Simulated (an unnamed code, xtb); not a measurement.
## Ranking isomers of C3H9BSi

12 gas-phase structures of C3H9BSi, from a drawn sample of its isomers (lower ones may exist). Each was relaxed with GFN2-xTB; where two conformers were screened, the lower at r2SCAN-D4/def2-SVP is listed:

A. `BC1C[SiH2]C1`, a singlet
B. `B[C@@H]1C[Si@H]1C`, a singlet
C. `B[SiH2]CC=C`, a singlet
D. `B[C@H]([SiH3])C=C`, a singlet
E. `B1CCC[SiH2]1`, a singlet
F. `B[C@@H]1C[Si@@H]1C`, a singlet
G. `B[C@@H]1[SiH2][C@H]1C`, a singlet
H. `B1CC[SiH2]C1`, a singlet
I. `B/C([SiH3])=C\C`, a singlet
J. `BC(=C)C[SiH3]`, a singlet
K. `B[C@@H]1[SiH2][C@@H]1C`, a singlet
L. `C=CBC[SiH3]`, a singlet

Estimate their order in r2SCAN-D4/def2-SVP energy at these geometries, lowest first.

Calculated order at r2SCAN-D4/def2-SVP: H (0.000), E (0.753), L (0.822), B (1.009), F (1.023), G (1.383), K (1.397), A (1.449), D (1.476), J (1.490), I (1.520), C (2.059) eV. Less than 1 kcal/mol parts B and F; G and K; A and D; D and J; J and I, so the order within those pairs means little.

Energies above the lowest of each column, in eV; the last columns are at PBE0-D3(BJ)/def2-SVP geometries and were run for some of them only (a dash: not run or not comparable):

```json
{"structure": "H", "GFN2-xTB": "0.000", "HF/STO-3G": "0.000", "r2SCAN-D4/def2-SVP": "0.000", "PBE0-D3(BJ)/def2-SVP": "0.000", "CCSD(T)/def2-SVP + ΔMP2/def2-TZVPP": "0.000"}
{"structure": "E", "GFN2-xTB": "0.197", "HF/STO-3G": "0.684", "r2SCAN-D4/def2-SVP": "0.753", "PBE0-D3(BJ)/def2-SVP": "0.701", "CCSD(T)/def2-SVP + ΔMP2/def2-TZVPP": "0.754"}
{"structure": "L", "GFN2-xTB": "0.716", "HF/STO-3G": "1.896", "r2SCAN-D4/def2-SVP": "0.822", "PBE0-D3(BJ)/def2-SVP": "0.964", "CCSD(T)/def2-SVP + ΔMP2/def2-TZVPP": "0.689"}
{"structure": "B", "GFN2-xTB": "1.145", "HF/STO-3G": "2.072", "r2SCAN-D4/def2-SVP": "1.009", "PBE0-D3(BJ)/def2-SVP": "–", "CCSD(T)/def2-SVP + ΔMP2/def2-TZVPP": "–"}
{"structure": "F", "GFN2-xTB": "1.141", "HF/STO-3G": "2.092", "r2SCAN-D4/def2-SVP": "1.023", "PBE0-D3(BJ)/def2-SVP": "–", "CCSD(T)/def2-SVP + ΔMP2/def2-TZVPP": "–"}
{"structure": "G", "GFN2-xTB": "0.848", "HF/STO-3G": "2.497", "r2SCAN-D4/def2-SVP": "1.383", "PBE0-D3(BJ)/def2-SVP": "–", "CCSD(T)/def2-SVP + ΔMP2/def2-TZVPP": "–"}
{"structure": "K", "GFN2-xTB": "0.880", "HF/STO-3G": "2.539", "r2SCAN-D4/def2-SVP": "1.397", "PBE0-D3(BJ)/def2-SVP": "–", "CCSD(T)/def2-SVP + ΔMP2/def2-TZVPP": "–"}
{"structure": "A", "GFN2-xTB": "0.528", "HF/STO-3G": "1.559", "r2SCAN-D4/def2-SVP": "1.449", "PBE0-D3(BJ)/def2-SVP": "–", "CCSD(T)/def2-SVP + ΔMP2/def2-TZVPP": "–"}
{"structure": "D", "GFN2-xTB": "0.546", "HF/STO-3G": "2.508", "r2SCAN-D4/def2-SVP": "1.476", "PBE0-D3(BJ)/def2-SVP": "–", "CCSD(T)/def2-SVP + ΔMP2/def2-TZVPP": "–"}
{"structure": "J", "GFN2-xTB": "0.580", "HF/STO-3G": "2.401", "r2SCAN-D4/def2-SVP": "1.490", "PBE0-D3(BJ)/def2-SVP": "–", "CCSD(T)/def2-SVP + ΔMP2/def2-TZVPP": "–"}
{"structure": "I", "GFN2-xTB": "0.489", "HF/STO-3G": "2.416", "r2SCAN-D4/def2-SVP": "1.520", "PBE0-D3(BJ)/def2-SVP": "–", "CCSD(T)/def2-SVP + ΔMP2/def2-TZVPP": "–"}
{"structure": "C", "GFN2-xTB": "1.159", "HF/STO-3G": "2.875", "r2SCAN-D4/def2-SVP": "2.059", "PBE0-D3(BJ)/def2-SVP": "–", "CCSD(T)/def2-SVP + ΔMP2/def2-TZVPP": "–"}
```

Every level run on H puts it lowest or level with the lowest. CCSD(T)/def2-SVP + ΔMP2/def2-TZVPP orders those it was run on as H (0.000), L (0.689), E (0.754) eV. Flexible structures stand in one conformer each, not always the lowest. Frequencies (GFN2-xTB) were run for E, H, L alone. ΔMP2 is the change of the MP2 energy from the smaller to the larger basis.

Over these structures GFN2-xTB departs from r2SCAN-D4/def2-SVP by 0.367 eV on average once a common shift is removed. The r2SCAN-D4/def2-SVP energy: about 1.1 s on a shared host (unnamed code).

Hardware for the timed runs behind this: 2 threads of Intel Xeon 6975P-C (Granite Rapids). The machines were shared, and the unnamed code was a development build.
